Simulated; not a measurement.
Question: Isoelectronic series with 16 electrons, all held in the configuration [Ne] 3s2 3p4, which need not be the ground one along the series. All-electron calculation, scalar-relativistic Kohn-Sham, PBE, spin-polarised, spherical densities, point nucleus; open shells are filled with parallel spins first (spin-orbit coupling, left out, can overturn this in heavy ions). Program: a radial shooting solver on a logarithmic mesh with Libxc functionals. Total energies (hartree) and mean radii <r> (bohr):

ion    E (hartree)  3p down   3p up  3s down
S       -399.07715    2.119   2.043    1.702
Cr8+   -1028.25056   0.8322  0.8280   0.8175
Ge16+  -1967.14023   0.5351  0.5336   0.5423
Zr24+  -3224.44567   0.3949  0.3941   0.4048
Cd32+  -4812.76616   0.3124  0.3119   0.3215
Ba40+   -6748.9728   0.2578  0.2575   0.2652
Gd48+   -9055.2022   0.2188  0.2186   0.2244
Hf56+  -11760.4357   0.1895  0.1894   0.1931
Hg64+  -14903.0091   0.1667  0.1665   0.1683
Ra72+  -18534.7651   0.1482  0.1481   0.1478
Cm80+  -22728.3694   0.1330  0.1329   0.1305
Rf88+  -27591.3754   0.1202  0.1202   0.1155

Estimate the row of Cn96+.

Answer: E (hartree) -33296.8159; 3p down 0.1093; 3p up 0.1093; 3s down 0.1019.

Run times: 13 timed runs behind this took 0.2 to 0.24 s of wall time each (median 0.22 s), on one thread (processor not recorded).
